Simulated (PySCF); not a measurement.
**Polarisability and C₆ of Rn⁺ (radon, charge +1)**

[Xe] 4f14 5d10 6s2 6p5, 2P determinant. Computed with PySCF 2.14 in aug-cc-pVQZ-PP with one added diffuse shell each of s, p, d, f, g type with ECP60MDF (8s8p6d4f3g, 117 functions), with scalar relativity through the core potential. Coupled (time-dependent) response in atomic units; α is the mean over directions.

```json
{"method": "wB97X-V", "mean α (bohr³)": "21.93", "α xx, yy, zz": "20.68, 22.55, 22.55", "C₆ (like pair)": "220.5", "S(−4)": "74.10"}
```

S(−4) is the Cauchy moment in α(ω) = α(0) + S(−4) ω² + …

Spin-orbit coupling is absent.

α(iu) at wB97X-V:

```json
{"u (hartree)": "0", "α(iu) (bohr³)": "21.93"}
{"u (hartree)": "0.0500", "α(iu) (bohr³)": "21.74"}
{"u (hartree)": "0.100", "α(iu) (bohr³)": "21.22"}
{"u (hartree)": "0.200", "α(iu) (bohr³)": "19.38"}
{"u (hartree)": "0.300", "α(iu) (bohr³)": "17.04"}
{"u (hartree)": "0.500", "α(iu) (bohr³)": "12.59"}
{"u (hartree)": "0.750", "α(iu) (bohr³)": "8.676"}
{"u (hartree)": "1.00", "α(iu) (bohr³)": "6.277"}
{"u (hartree)": "1.50", "α(iu) (bohr³)": "3.778"}
{"u (hartree)": "2.00", "α(iu) (bohr³)": "2.582"}
{"u (hartree)": "3.00", "α(iu) (bohr³)": "1.472"}
{"u (hartree)": "5.00", "α(iu) (bohr³)": "0.6758"}
```

A single London oscillator, α(iu) = α/(1 + u²/ω²), gives C₆ = (3/4) ω α². Matching the computed C₆ needs ω = 4 × 220.5 / (3 × 21.93²) = 0.611 hartree.

For an ion, C₆ is the dispersion term alone; charge-induced terms of lower order in 1/R come first.

The components differ because the open shell of this determinant is not spherical; for a pure term their mean is the scalar polarisability.

Energies and moments cover only the electrons outside the core potential. Spin-orbit coupling, absent here, splits the open shell strongly.
